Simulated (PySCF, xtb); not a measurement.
C₄H₅NSi, SMILES N#CC1=CC[SiH2]1.

Harmonic wavenumbers (cm⁻¹) from GFN2-xTB (xtb 6.7.1) at its own minimum, in rising order: 143, 147, 235, 440, 441, 458, 517, 561, 608, 633, 719, 731, 763, 807, 999, 1047, 1134, 1195, 1207, 1453, 1615, 2297, 2301, 2341, 2971, 2993, 3068.

Q: What does PBE-D3(BJ)/def2-SVP (PySCF) give at its own minimum? (An estimate is asked for; the answer gives what the named calculation found.)

A: 152, 154, 206, 456, 458, 503, 535, 615, 649, 684, 744, 768, 846, 917, 932, 1051, 1096, 1140, 1211, 1353, 1581, 2166, 2181, 2256, 2990, 3041, 3057. Paired by order, the mean absolute difference is 47 cm⁻¹ and the zero-point energies are 45.5 and 45.4 kcal/mol.
